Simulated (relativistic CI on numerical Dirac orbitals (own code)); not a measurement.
## Line list: Electric-dipole lines, Md LXXXII

Calculated at this level of theory: Dirac-Coulomb-Breit CI, orbitals from a KLI potential per configuration, QED by a radiative potential, unscaled Slater integrals (own radial code, finite nucleus).

CI space (outside the closed core [Ne]): 3s2 3p6 3d2, 3s2 3p5 3d3, 3s 3p6 3d3, 3s2 3p6 3d 4s, 3s2 3p6 3d 4p, 3s2 3p6 3d 4d, 3s2 3p5 3d2 4s, 3s2 3p6 3d 4f, 3s2 3p5 3d2 4p, 3s2 3p6 4s2, 3s2 3p5 3d2 4d, 3s2 3p6 4s 4p, 3s 3p6 3d2 4s, 3s2 3p6 3d 5s, 3s2 3p6 3d 5p, 3s 3p6 3d2 4p, 3s2 3p6 4p 4d, 3s2 3p6 3d 5d, 3s2 3p6 3d 5f, 3s2 3p6 3d 5g, 3s 3p6 3d 4s 4p, 3p6 3d4, 3p5 3d5, 3p5 3d4 4s, 3s2 3p6 4s 4d, 3s2 3p5 4s2 4d, 3s2 3p6 4p2, 3s2 3p5 4s 4p2, 3p6 3d3 4s, 3p5 3d3 4s2, 3s 3p6 3d 4s2, 3s 3p6 4s2 4p, 3s 3p6 4s2 4d. Double excitations out of closed p, d and f shells are left out; levels of such configurations are missing from the list, as are those of other unlisted configurations, and high levels can miss mixing partners. These lack a partner that the ground configuration has and come out too high: 3s2 3p5 3d2 4p, 3s2 3p5 3d2 4d.

```tsv
λ vac (Å)	Lower	Upper	A (s⁻¹)	gf	Branching (%)
2.1740	3s2 3p6 3d2 3F_2 [1]	3s2 3p5 3d2 4d 3D°_1 [400]	3.03e+14	6.44e-01	98.4
2.1747	3s2 3p6 3d2 3F_2 [1]	3s2 3p5 3d2 4d 3D°_1 [394]	4.27e+14	9.08e-01	95.9
2.1748	3s2 3p6 3d2 3F_2 [1]	3s2 3p5 3d2 4d 3F°_2 [393]	7.05e+14	2.50e+00	99.8
2.1748	3s2 3p6 3d2 3F_2 [1]	3s2 3p5 3d2 4d 3G°_3 [392]	4.36e+14	2.16e+00	99.6
2.1762	3s2 3p6 3d2 3F_2 [1]	3s2 3p5 3d2 4d 3G°_3 [388]	2.46e+14	1.22e+00	99.2
2.2672	3s2 3p6 3d2 3F_2 [1]	3s2 3p6 3d 4f 3G°_3 [322]	1.23e+15	6.62e+00	96.2
2.2727	3s2 3p6 3d2 3F_2 [1]	3s2 3p6 3d 4f 3F°_2 [315]	5.34e+14	2.07e+00	90.7
2.2789	3s2 3p6 3d2 3P_0 [2]	3s2 3p6 3d 4f 3D°_1 [323]	7.60e+14	1.78e+00	85.5
2.3864	3s2 3p6 3d2 3F_3 [3]	3s2 3p6 3d 4f 3F°_3 [333]	1.69e+14	1.01e+00	21.9
2.3890	3s2 3p6 3d2 3F_3 [3]	3s2 3p6 3d 4f 3G°_4 [328]	6.61e+14	5.09e+00	87.6
2.3936	3s2 3p6 3d2 3P_2 [4]	3s2 3p6 3d 4f 3F°_3 [333]	5.98e+14	3.60e+00	77.2
2.3942	3s2 3p6 3d2 1G_4 [5]	3s2 3p6 3d 4f 3H°_5 [334]	6.67e+14	6.31e+00	100.0
2.3944	3s2 3p6 3d2 3P_1 [6]	3s2 3p6 3d 4f 3P°_2 [336]	6.16e+14	2.65e+00	78.5
2.6752	3s2 3p6 3d2 1G_4 [5]	3s2 3p6 3d 4p 3F°_3 [212]	1.22e+14	9.17e-01	87.6
2.6767	3s2 3p6 3d2 1G_4 [5]	3s2 3p5 3d2 4s 1G°_4 [210]	1.25e+14	1.20e+00	98.7
2.6849	3s2 3p6 3d2 3F_2 [1]	3s2 3p5 3d2 4s 3G°_3 [171]	1.57e+14	1.19e+00	99.7
2.6862	3s2 3p6 3d2 3F_2 [1]	3s2 3p5 3d2 4s 3F°_2 [170]	1.38e+14	7.46e-01	99.7
2.6875	3s2 3p6 3d2 3F_3 [3]	3s2 3p5 3d2 4s 3G°_4 [191]	1.25e+14	1.21e+00	98.3
2.6920	3s2 3p6 3d2 1G_4 [5]	3s2 3p5 3d2 4s 1H°_5 [199]	1.17e+14	1.40e+00	99.7
5.8464	3s2 3p6 3d2 3F_2 [1]	3s2 3p5 3d3 3D°_1 [83]	7.20e+13	1.11e+00	72.6
5.8661	3s2 3p6 3d2 3F_3 [3]	3s2 3p5 3d3 1G°_4 [93]	1.67e+13	7.74e-01	20.6
5.8831	3s2 3p6 3d2 3F_3 [3]	3s2 3p5 3d3 3F°_3 [92]	2.85e+13	1.04e+00	47.2
5.8892	3s2 3p6 3d2 3P_2 [4]	3s2 3p5 3d3 3S°_1 [95]	6.18e+13	9.64e-01	72.6
5.8897	3s2 3p6 3d2 1G_4 [5]	3s2 3p5 3d3 1F°_3 [97]	5.56e+13	2.02e+00	90.4
5.9082	3s2 3p6 3d2 3P_1 [6]	3s2 3p5 3d3 3D°_2 [96]	4.44e+13	1.16e+00	70.1
5.9106	3s2 3p6 3d2 3F_3 [3]	3s2 3p5 3d3 3D°_2 [90]	5.43e+13	1.42e+00	92.4
5.9228	3s2 3p6 3d2 1G_4 [5]	3s2 3p5 3d3 1G°_4 [93]	6.40e+13	3.03e+00	79.3
5.9273	3s2 3p6 3d2 3P_2 [4]	3s2 3p5 3d3 3F°_3 [92]	3.17e+13	1.17e+00	52.5
5.9294	3s2 3p6 3d2 3F_4 [11]	3s2 3p5 3d3 3D°_3 [113]	3.66e+13	1.35e+00	68.9
5.9454	3s2 3p6 3d2 3F_4 [11]	3s2 3p5 3d3 3G°_5 [112]	4.84e+13	2.82e+00	99.8
5.9460	3s2 3p6 3d2 3F_4 [11]	3s2 3p5 3d3 3F°_4 [111]	4.88e+13	2.33e+00	99.9
6.0079	3s2 3p6 3d2 3F_2 [1]	3s2 3p5 3d3 3F°_2 [82]	4.02e+13	1.09e+00	99.9
6.1605	3s2 3p5 3d3 3H°_6 [17]	3s 3p6 3d3 3G_5 [117]	5.30e+13	3.32e+00	59.5
6.1605	3s2 3p5 3d3 3I°_7 [40]	3s 3p6 3d3 3H_6 [138]	5.18e+13	3.83e+00	58.5
6.1830	3s2 3p5 3d3 3G°_5 [20]	3s 3p6 3d3 3G_4 [116]	4.14e+13	2.14e+00	47.0
6.1831	3s2 3p5 3d3 3F°_3 [9]	3s 3p6 3d3 3D_2 [94]	6.19e+13	1.77e+00	69.3
6.1927	3s2 3p5 3d3 5G°_4 [15]	3s 3p6 3d3 5F_3 [108]	4.72e+13	1.90e+00	53.5
15.224	3s2 3p6 3d2 3F_3 [3]	3s2 3p5 3d3 3F°_3 [62]	3.28e+12	7.99e-01	63.4
15.272	3s2 3p6 3d2 1G_4 [5]	3s2 3p5 3d3 1F°_3 [67]	5.55e+12	1.36e+00	97.1
15.277	3s2 3p6 3d2 3F_4 [11]	3s2 3p5 3d3 3D°_3 [79]	5.83e+12	1.43e+00	91.8
15.360	3s2 3p6 3d2 3F_3 [3]	3s2 3p5 3d3 3D°_2 [60]	4.46e+12	7.89e-01	90.5
15.430	3s2 3p6 3d2 3F_2 [1]	3s2 3p5 3d3 3F°_2 [33]	4.69e+12	8.38e-01	99.5
15.483	3s2 3p6 3d2 1G_4 [5]	3s2 3p5 3d3 1G°_4 [65]	5.68e+12	1.84e+00	90.4
15.503	3s2 3p6 3d2 3F_2 [1]	3s2 3p5 3d3 3G°_3 [31]	4.61e+12	1.16e+00	99.1
15.669	3s2 3p6 3d2 3F_4 [11]	3s2 3p5 3d3 3F°_4 [77]	4.92e+12	1.63e+00	99.4
```

Terms are leading LS components. Brackets give the number of a level in order of energy, since labels repeat. The list gives strong lines, with weight on those to low levels, without lines whose two gauges differ by over a factor of 2.5, among the lowest 400 of 2033 levels, so that lines to higher ones, which can be the strongest, are missing. Levels whose partners in the same complex of configurations lie outside the list can be far off, and so can their lines. Rates are taken at the computed energies, electric ones in the length gauge.

At this charge energies of transitions that change n are usually good to better than 1 %, and those within a shell (Δn = 0) to a few per cent.

Question: From the table, what is the radiative lifetime of 3s2 3p6 3d 4f 3F°_3?

Answer: The listed rates from this level add up to about 7.68e+14 s⁻¹, 99 % of its decay; with all channels τ = 1.29e-15 s.

LS names give the leading component of a level, which can be under half, so a name can repeat, a term be missing and a line seem to break the LS rules.

Timing: the calculation behind this took 5.4 s (wall time) on one thread of Intel Xeon Platinum 8259CL (Skylake/Cascade Lake). The host was shared, so the time is rough.
